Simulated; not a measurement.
The numbers below are computed, except where a source is named.
Ra+, 87 electrons, occupied as [Rn] 7s1 (the NIST ground configuration). Code: a radial shooting solver on a logarithmic mesh with Libxc functionals. Model: Dirac Kohn-Sham, SOGGA, spin-unpolarised, spherical densities, finite nucleus; Fermi nuclear charge, rms radius 5.7211 fm.

Spin-orbit splittings of the eigenvalues, e(l+1/2) - e(l-1/2), with zeta = 2 splitting/(2l+1) and mean radii in bohr:

| shell | occ. | splitting (eV) | zeta (eV) | <r> j=l-1/2 | <r> j=l+1/2 |
|---|---|---|---|---|---|
| 2p | 6 | 3073 | 2049 | 0.04922 | 0.05890 |
| 3p | 6 | 699.5 | 466.3 | 0.1481 | 0.1656 |
| 3d | 10 | 145.1 | 58.05 | 0.1432 | 0.1484 |
| 4p | 6 | 178.2 | 118.8 | 0.3430 | 0.3787 |
| 4d | 10 | 33.10 | 13.24 | 0.3779 | 0.3889 |
| 4f | 14 | 8.231 | 2.352 | 0.3851 | 0.3907 |
| 5p | 6 | 39.16 | 26.10 | 0.7680 | 0.8495 |
| 5d | 10 | 5.557 | 2.223 | 0.9793 | 1.010 |
| 6p | 6 | 5.696 | 3.797 | 1.908 | 2.157 |
| 6d | 0 | 0.3396 | 0.1358 | 3.482 | 3.632 |
| 7p | 0 | 0.6399 | 0.4266 | 5.304 | 5.872 |

Timing: the run behind this took 0.27 s on one thread (processor not recorded).
